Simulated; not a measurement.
Frontier orbitals of `CB(F)C[SiH3]`.

Z-matrix (Å, degrees):
```
C
B 1 1.563
H 1 1.093 2 112.1
H 1 1.098 2 108.2 3 -116.9
H 1 1.091 2 113.5 3 124.5
F 2 1.339 1 117.4 3 35.1
C 2 1.554 1 125.2 3 -144.3
Si 7 1.883 2 111.0 1 87.6
H 7 1.094 2 112.0 1 -153.2
H 7 1.094 2 111.7 1 -30.1
H 8 1.487 7 110.2 2 -179.3
H 8 1.488 7 110.3 2 -59.6
H 8 1.486 7 110.7 2 60.4
```

Total charge 0; spin multiplicity 1. The geometry is a stationary point of PBE0-D4/def2-TZVP. It is one conformer, not always the lowest. Basis def2-TZVPP.

Orbital energies of one run (eV). Highest occupied ones, from the top: -8.04, -8.89, -9.01, -9.30, -10.26, -10.58, -10.66, -11.79, -12.02, -12.26, -13.95, -14.33, -18.83, -19.64. Empty: -0.51, 0.44, 1.35, 1.46, 1.78, 2.32.

Q: Which functional gave them?
A. ωB97M-V
B. revPBE
C. r2SCANh
D. B3LYP

A: C. HOMO energies: r2SCANh -8.04, ωB97M-V -10.92, revPBE -7.14, B3LYP -8.43 eV.

B3LYP here is the variant with VWN-RPA as its local correlation; programs differ in this.

Wall-clock times of runs on this molecule (13 atoms): PBE0-D4/def2-TZVPP single point, 1.7 s; PBE0-D4/def2-TZVP vibrational analysis, 99 s. They ran on 4 threads of Intel Xeon 6975P-C. The hosts were shared, so the times are rough. The program was a development build.
